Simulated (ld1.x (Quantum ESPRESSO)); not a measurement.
## hydrogen: ultrasoft pseudisation with PBE, non-relativistic reference atom.

Input for ld1.x (Quantum ESPRESSO) 7.5:

```
&input
   title='H', zed=1., rel=0, dft='PBE', iswitch=3,
   config='1s1',
   nld=1, rlderiv=1.65, eminld=-2.0, emaxld=5.0, deld=0.02
 /
 &inputp
   pseudotype=3, tm=.true., lloc=-1, rcloc=1.20,
   nlcc=.false.,
   which_augfun='PSQ', rmatch_augfun_nc=.true.,
   file_pseudopw='H.UPF', file_wfcaegen='ae.wfc', file_wfcncgen='nc.wfc', file_beta='beta', file_chi='chi', file_wfcusgen='us.wfc'
 /
2
1S  1  0   1.00   0.00  1.20  1.50  0.0
1S  1  0   0.00   0.30  1.20  1.50  0.0
 &test
   configts(1)='1s1'
 /
```

Command:

```bash
ld1.x < H.in > H.out
```

Resulting log (shortened: banner, matrices, multipoles, cross overlaps and the repeated all-electron block are left out):

```
Program LD1 v.7.5
     --------------------------- All-electron run ----------------------------

     H

     atomic number is  1.00
     dft =PBE   lsd =0 sic =0 latt =0  beta=0.20 tr2=1.0E-14
     Exchange-correlation= PBE
                           (   1   4   3   4   0   0   0)
     mesh = 929 r(mesh) =  99.48432 a.u. xmin = -7.00 dx = 0.01250
     1 Ry =  13.60569312 eV

     n l     nl                  e(Ry)          e(Ha)          e(eV)
     1 0     1S 1( 1.00)        -0.4772        -0.2386        -6.4927

     final scf error:  5.2E-15 reached in  20 iterations

     Etot =      -0.917874 Ry,      -0.458937 Ha,     -12.488311 eV

     Ekin =       0.894488 Ry,       0.447244 Ha,      12.170134 eV
     Encl =      -1.889246 Ry,      -0.944623 Ha,     -25.704507 eV
     Eh   =       0.579617 Ry,       0.289809 Ha,       7.886098 eV
     Exc  =      -0.502733 Ry,      -0.251367 Ha,      -6.840036 eV

     normalization and overlap integrals

     s(1S/1S) =  1.000000  <r> =   1.6358  <r2> =    3.6635  r(max) =   1.0253

     ------------------------ End of All-electron run ------------------------

     --------------------- Generating US pseudopotential ---------------------

      Generating local potential from pseudized AE potential:
      Matching radius rcloc =   1.2000

      Local pseudo, rcloc= 1.191 Estimated cut-off energy=    16.24 Ry
      Wfc-us  1S rcutus= 1.492  Estimated cut-off energy=    20.69 Ry
      Wfc-us  1S rcutus= 1.492  Estimated cut-off energy=    24.12 Ry

     Q pseudized with Bessel functions
     Expected ecutrho=     152.3084 due to l1=  0   l2=  0

     ------------------- End of pseudopotential generation -------------------

     Computing logarithmic derivative in   1.65909
     Computing logarithmic derivative in   1.65909
     Computing the partial wave expansion
     R is outside the sphere for l=    0 j= 0.00
     R is outside the sphere for l=    0 j= 0.00

     ---------------------- Testing the pseudopotential ----------------------

     H

     atomic number is  1.00   valence charge is  1.00
     dft =PBE   lsd =0 sic =0 latt =0  beta=0.20 tr2=1.0E-14
     mesh = 929 r(mesh) =  99.48432 xmin = -7.00 dx = 0.01250

     n l     nl             e AE (Ry)        e PS (Ry)    De AE-PS (Ry)
     1 0     1S   1( 1.00)       -0.47720       -0.47720        0.00000

     eps = 1.8E-24  iter =  1

     Etot =      -0.917874 Ry,      -0.458937 Ha,     -12.488311 eV
     Etotps =    -0.923808 Ry,      -0.461904 Ha,     -12.569042 eV

     Ekin =       0.731712 Ry,       0.365856 Ha,       9.955452 eV
     Encl =      -1.645362 Ry,      -0.822681 Ha,     -22.386285 eV
     Ehrt =       0.588482 Ry,       0.294241 Ha,       8.006704 eV
     Ecxc =      -0.521571 Ry,      -0.260785 Ha,      -7.096329 eV
     Epseu=      -0.077070 Ry,      -0.038535 Ha,      -1.048584 eV

     ---------------------- End of pseudopotential test ----------------------
```

Generation and configuration tests took about 0.29 s on one core of a shared server CPU.

Transferability test of the new file with ld1.x, input:

```
&input
   title='H', zed=1., rel=0, dft='PBE', iswitch=2,
   config='1s1'
 /
 &test
   file_pseudo='H.UPF', nconf=2,
   configts(1)='1s1',
   configts(2)='1s0.5'
 /
```

```bash
ld1.x < H.test.in > H.test.out
```

Pseudopotential blocks of its output, shortened (energy terms left out):

```
     ---------------------- Testing the pseudopotential ----------------------

     n l     nl             e AE (Ry)        e PS (Ry)    De AE-PS (Ry)
     1 0     1S   1( 1.00)       -0.47720       -0.47720        0.00000

     eps = 2.9E-17  iter =  1

     Etot =      -0.917874 Ry,      -0.458937 Ha,     -12.488310 eV
     Etotps =    -0.923808 Ry,      -0.461904 Ha,     -12.569042 eV

     ---------------------- End of pseudopotential test ----------------------

          ---------------------- Testing the pseudopotential ----------------------

     n l     nl             e AE (Ry)        e PS (Ry)    De AE-PS (Ry)
     1 0     1S   1( 0.50)       -0.93202       -0.93765        0.00563  !

     eps = 6.2E-15  iter = 16

     Etot =      -0.567893 Ry,      -0.283947 Ha,      -7.726585 eV
     Etotps =    -0.572679 Ry,      -0.286339 Ha,      -7.791689 eV
     dEtot_ae =       0.349980 Ry
     dEtot_ps =       0.351129 Ry,   Delta E=      -0.001149 Ry

     ---------------------- End of pseudopotential test ----------------------
```
